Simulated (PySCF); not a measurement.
An excited-state job on C3H9F3Ga3N3.

Computed with TDDFT CAM-B3LYP/def2-SVPD, vertical, gas phase, core orbitals frozen in the response (PySCF 2.14.0, density-fitted response routines). Geometry: PBE0-D3(BJ)/def2-SVP. A driver script takes a list of jobs; this job's settings line and coordinates (Å) are shown.

Command:
```bash
OMP_NUM_THREADS=2 python probes_run.py task.json out
```

Input:
```
{"job": {"kind": "uv", "xc": "CAM-B3LYP", "basis": "def2-SVPD", "ip": false, "nstates": 15}, "charge": 0, "multiplicity": 1}
Ga     0.712480     1.566547    -0.520721
F      1.444079     3.087910    -0.999738
N      1.609834     0.018999    -0.878148
C      2.885307     0.038399    -1.592239
Ga     0.856172    -1.550050    -0.331420
F      1.720835    -3.054568    -0.595781
N     -0.747451    -1.601808     0.537178
C     -1.338861    -2.872875     0.950336
Ga    -1.597318    -0.019886     0.855310
F     -3.126688    -0.037346     1.715264
N     -0.886021     1.584531     0.357127
C     -1.586919     2.837984     0.628125
H      2.759110    -0.134499    -2.675362
H      3.391397     1.009652    -1.477941
H      3.570862    -0.738210    -1.217978
H     -0.564562    -3.612650     1.209275
H     -1.962107    -3.320937     0.156441
H     -1.983674    -2.747595     1.834060
H     -0.881098     3.676245     0.739775
H     -2.174610     2.777136     1.557622
H     -2.287510     3.109000    -0.180753
```

**Question.** Give the output.

**Answer.** 
```
coarse grid: 91296 points
cycle   1  E = -6357.0310631850  dE = -3.650e-01  |g| = 1.379e+00  |ddm| = 7.128e+00
cycle   2  E = -6356.7468569577  dE =  2.842e-01  |g| = 2.020e+00  |ddm| = 3.715e+00
cycle   3  E = -6357.3367501749  dE = -5.899e-01  |g| = 1.301e-01  |ddm| = 2.111e+00
cycle   4  E = -6357.3387630451  dE = -2.013e-03  |g| = 7.769e-02  |ddm| = 2.283e-01
cycle   5  E = -6357.3398205590  dE = -1.058e-03  |g| = 1.192e-02  |ddm| = 7.755e-02
cycle   6  E = -6357.3398528619  dE = -3.230e-05  |g| = 5.500e-03  |ddm| = 2.018e-02
cycle   7  E = -6357.3398603919  dE = -7.530e-06  |g| = 1.068e-03  |ddm| = 7.236e-03
final grid: 189632 points
cycle   8  E = -6357.3398240826  dE = -4.083e-07  |g| = 1.070e-03  |ddm| = 5.615e-03
cycle   9  E = -6357.3398238972  dE =  1.855e-07  |g| = 1.516e-03  |ddm| = 2.219e-03
cycle  10  E = -6357.3398243575  dE = -4.604e-07  |g| = 1.217e-04  |ddm| = 1.340e-03
cycle  11  E = -6357.3398243611  dE = -3.554e-09  |g| = 5.964e-05  |ddm| = 1.741e-04
cycle  12  E = -6357.3398243625  dE = -1.453e-09  |g| = 1.385e-05  |ddm| = 1.498e-04
cycle  13  E = -6357.3398243626  dE = -4.547e-11  |g| = 6.771e-06  |ddm| = 2.847e-05
converged SCF energy = -6357.3398243626

Static polarisability (au): isotropic 126.947, principal 90.100 145.240 145.501

Singlet excitations
state   eV       nm        f      main configurations
  1   4.7596    260.5   0.00030   H->L 0.85
  2   4.7623    260.3   0.00025   H-1->L 0.84
  3   5.7559    215.4   0.05941   H-2->L 0.65, H-1->L+1 0.13, H->L+2 0.12
  4   5.9361    208.9   0.00037   H->L+3 0.29, H-1->L+4 0.28, H->L+1 0.11
  5   6.0926    203.5   0.00002   H-1->L+2 0.30, H->L+1 0.29
  6   6.3073    196.6   0.02872   H-1->L+2 0.38, H->L+1 0.36
  7   6.3103    196.5   0.02101   H-1->L+1 0.38, H->L+2 0.38
  8   6.3855    194.2   0.09810   H->L+3 0.31, H-1->L+4 0.30, H->L+5 0.10
  9   6.4002    193.7   0.10553   H-1->L+3 0.31, H->L+4 0.29, H-1->L+5 0.12
 10   6.4230    193.0   0.00008   H-3->L 0.89
 11   6.7004    185.0   0.00274   H-1->L+3 0.34, H->L+4 0.17, H-1->L+5 0.12
 12   6.7257    184.3   0.00025   H-1->L+5 0.31, H->L+5 0.28, H->L+4 0.16
 13   6.7438    183.8   0.00027   H->L+5 0.40, H-1->L+5 0.24, H-2->L+4 0.12
 14   6.8901    179.9   0.00437   H-2->L 0.28, H->L+2 0.24, H-1->L+1 0.23
 15   6.9531    178.3   0.00000   H-1->L+6 0.45, H->L+6 0.14, H-2->L+1 0.11

Triplet excitations (Tamm-Dancoff, eV): 4.4286 4.4311 5.2152 5.5183
```

The SCF starts on a coarse grid where the log names one; the energy can jump when the final grid takes over, and dE then counts from the start density on the new grid. H and L stand for HOMO and LUMO; the number after each pair is its weight.

**Question.** Give the mean polarisability as a volume in Å³, and the ratio of the largest to the smallest principal value.

**Answer.** 126.947 au × 0.148185 = 18.81 Å³; 145.501/90.100 = 1.61.

**Question.** Give S1 in cm⁻¹ and kJ/mol.

**Answer.** 4.7596 eV × 8065.54 = 38389 cm⁻¹; × 96.485 = 459.2 kJ/mol.

Summary of the converged run: HOMO -8.69 eV, LUMO -0.83 eV; lowest singlet 4.76 eV; lowest triplet 4.43 eV (Tamm–Dancoff); mean polarisability 126.9 au.

 The CAM-B3LYP/def2-SVPD calculation is non-relativistic and has no spin–orbit coupling, an omission that weighs most on gallium.

Run on Intel Xeon Platinum 8375C at 2.90 GHz, 2 threads, shared host with 128 logical CPUs at a one-minute load of 43.

One conformer stands for the species.
Labels such as C1 count atoms from 1, the log's own numbers from 0.
